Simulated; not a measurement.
Molecule: C2BCl2, net charge 0, doublet state. It need not be the lowest isomer of its formula. 
Geometry from a B3LYP-D3(BJ)/def2-TZVP optimisation:
```xyz
5

C      2.7819     0.0868     0.2633
C      1.5630    -0.1660     0.1595
B      0.0737    -0.0274     0.0086
Cl    -0.6818     1.5348    -0.1482
Cl    -0.8733    -1.4988    -0.0036
```
Charge 0, spin multiplicity 2.

Property: atomisation energy (electronic, to ground-state atoms), in kJ/mol. Valence correlation only, unless marked. UHF or UKS for open shells. No spin-orbit coupling. Non-relativistic. 

```json
[
 {"level": "BLYP-D4/def2-TZVPD", "program": "unnamed code + dftd4", "atomisation energy (kJ/mol)": "2007.5"},
 {"level": "r2SCAN-D3(BJ)/def2-TZVPD", "program": "unnamed code + dftd3", "atomisation energy (kJ/mol)": "2038.4"},
 {"level": "BHLYP-D4/def2-TZVPD", "program": "unnamed code + dftd4", "atomisation energy (kJ/mol)": "1883.0"},
 {"level": "PBE-QIDH/def2-TZVPD", "program": "unnamed code", "atomisation energy (kJ/mol)": "1987.7"},
 {"level": "CCSD/6-31G*", "program": "unnamed code", "atomisation energy (kJ/mol)": "1813.6"},
 {"level": "CCSD(T)/cc-pV(T+d)Z", "program": "unnamed code", "atomisation energy (kJ/mol)": "1907.6"}
]
```

The UHF reference is spin-contaminated (<S^2> 0.12 over the pure value in the largest basis). The Hartree-Fock reference is unstable (checked in the largest basis), which strains HF and MP2.
